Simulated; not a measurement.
Values are calculated unless marked as measured or tabulated.
Species: the californium ion Cf43+. Configuration: [Kr] 4d10 4f9.

Code: a radial shooting solver on a logarithmic mesh with Libxc functionals. Model: scalar-relativistic Kohn-Sham, PBE, spin-unpolarised, spherical densities, point nucleus.

Energy parts (hartree):
part                       energy
total                 -31862.9762
kinetic                38912.1396
electron-nucleus      -78286.0246
Hartree                 7970.4433
exchange-correlation    -459.5345

Orbitals (lengths in bohr, moments of r in powers of bohr):
| orbital | occ. | eigenvalue (hartree) | <r> | <1/r> |
|---|---|---|---|---|
| 1s | 2 | -5055.836 | 0.01236 | 139.0 |
| 2s | 2 | -1020.034 | 0.05188 | 32.77 |
| 2p | 6 | -837.5887 | 0.04934 | 26.21 |
| 3s | 2 | -308.5171 | 0.1337 | 12.02 |
| 3p | 6 | -258.5347 | 0.1394 | 10.21 |
| 3d | 10 | -220.0188 | 0.1271 | 9.396 |
| 4s | 2 | -123.2456 | 0.2809 | 5.421 |
| 4p | 6 | -106.3018 | 0.3021 | 4.724 |
| 4d | 10 | -91.30707 | 0.3065 | 4.323 |
| 4f | 9 | -76.73298 | 0.2877 | 4.034 |
| 5s | 0 | -64.60657 | 0.5126 | 2.869 |
| 5p | 0 | -57.75505 | 0.5512 | 2.575 |

The highest occupied level is 4f at -2088.0 eV. For comparison, the ionisation energy in NIST's Atomic Spectra Database is 2050 eV (theoretical). In exact Kohn-Sham theory the highest level is minus the ionisation energy, but local and semilocal functionals leave it too shallow, through self-interaction and a potential that decays too fast; potentials with the right tail come closer.

Beside tabulated values, note that spin-unpolarised runs miss the spin-polarisation part of the exchange energy of open shells, and scalar-relativistic runs lack spin-orbit coupling.

The calculation behind this took 0.13 s of wall time on one thread (processor not recorded).
